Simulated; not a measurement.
Consider the ligand exchange at the Si–O bond: `C=C[SiH2]O[SiH](F)F` + `N[SiH](Cl)Cl` → `C=C[SiH2]N[SiH](Cl)Cl` + `O[SiH](F)F`.

Gas-phase electronic energies from the program, PBE0-D4/def2-TZVP geometries. CBS: MP2 limit from def2 TZ/QZ plus the TZ coupled-cluster correction, frozen cores. Functionals use def2-TZVPP. Each species was taken in one conformer, which may not be the lowest.

| level | ΔE (eV) |
| --- | --- |
| PBE0-D4 | 0.48 |
| ωB97X-V | 0.53 |
| HF/def2-QZVPP | 0.76 |
| MP2/CBS(def2) | 0.48 |

Q: What does CCSD(T)/CBS give? (Best estimate.)

A: Computed: +0.51 eV. The listed levels differ from it by -0.03, 0.02, 0.25, -0.03 eV.

Largest T1 diagnostic among the species: 0.012.

In def2-TZVPP, CCSD(T) changes the Hartree–Fock value by −0.24 eV (the triples alone add −0.04 eV) and MP2 changes it by −0.27 eV. The D4 term adds −0.10 eV with B3LYP and −0.06 eV with PBE0; it sums over pairs of atoms, weighted by their polarisabilities, and B3LYP, whose exchange is more repulsive, gets the larger term.

B3LYP here is the variant with VWN-RPA as its local correlation; programs differ in this.

CCSD(T)/CBS has its own doubt, a few kJ/mol and more with outer-core shells, so smaller differences from it don't rank the levels.

Wall-clock times of runs on species here (6 to 14 atoms): PBE0-D4/def2-TZVPP single point (4 runs), 2.1 to 5.5 s each on 2 threads, plus one NVIDIA H100 GPU for 2 of the runs; PBE0-D4/def2-TZVP vibrational analysis (2 runs), 49 to 90 s each on 2 threads. The processor was AMD EPYC 7R13 (where recorded). Some hosts and some GPUs were shared, so the times are rough. The program was a development build.
